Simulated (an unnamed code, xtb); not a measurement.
**Ranking isomers of C4H6O2S2**

4 gas-phase structures of C4H6O2S2, from a drawn sample of its isomers (lower ones may exist). Each was relaxed with GFN2-xTB; where two conformers were screened, the lower at r2SCAN-D4/def2-SVP is listed:

A. `C=C(OC=O)SSC`, a singlet
B. `CSCC(=S)OC=O`, a singlet
C. `C[S@@](=O)[C@@H]1CC(=S)O1`, a singlet
D. `O=C[C@@H]1OCCSS1`, a singlet

**Question.** Estimate their order in r2SCAN-D4/def2-SVP energy at these geometries, lowest first.

**Answer.** Calculated order at r2SCAN-D4/def2-SVP: B (0.000), A (0.151), D (0.319), C (2.008) eV.

Energies above the lowest of each column, in eV; the last columns are at PBE-D3(BJ)/def2-SVP geometries and were run for some of them only (a dash: not run or not comparable):

```json
{"structure": "B", "GFN2-xTB": "0.389", "HF/STO-3G": "1.248", "r2SCAN-D4/def2-SVP": "0.000", "PBE-D3(BJ)/def2-SVP": "0.000", "CCSD(T)/def2-SVP + ΔMP2/def2-TZVPP": "0.000"}
{"structure": "A", "GFN2-xTB": "0.095", "HF/STO-3G": "1.140", "r2SCAN-D4/def2-SVP": "0.151", "PBE-D3(BJ)/def2-SVP": "0.138", "CCSD(T)/def2-SVP + ΔMP2/def2-TZVPP": "0.017"}
{"structure": "D", "GFN2-xTB": "0.000", "HF/STO-3G": "0.000", "r2SCAN-D4/def2-SVP": "0.319", "PBE-D3(BJ)/def2-SVP": "0.317", "CCSD(T)/def2-SVP + ΔMP2/def2-TZVPP": "0.115"}
{"structure": "C", "GFN2-xTB": "1.217", "HF/STO-3G": "5.530", "r2SCAN-D4/def2-SVP": "2.008", "PBE-D3(BJ)/def2-SVP": "–", "CCSD(T)/def2-SVP + ΔMP2/def2-TZVPP": "–"}
```

CCSD(T)/def2-SVP + ΔMP2/def2-TZVPP puts B lowest of those it was run on, with A within 1 kcal/mol; GFN2-xTB picks D, HF/STO-3G picks D. Some further structures that were screened fall inside this span and aren't listed. Flexible structures stand in one conformer each, not always the lowest. Frequencies (GFN2-xTB) were run for A, B, D alone. The ΔMP2 step shifts differences by up to 0.230 eV, which makes them less sure. ΔMP2 is the change of the MP2 energy from the smaller to the larger basis.

Over these structures GFN2-xTB departs from r2SCAN-D4/def2-SVP by 0.361 eV on average once a common shift is removed. The r2SCAN-D4/def2-SVP energy: about 2.7 s on a shared host (unnamed code).

Hardware used for the timed runs behind this: 4 threads of Arm Neoverse V1. The machines were shared with other jobs. The unnamed code was a development build.
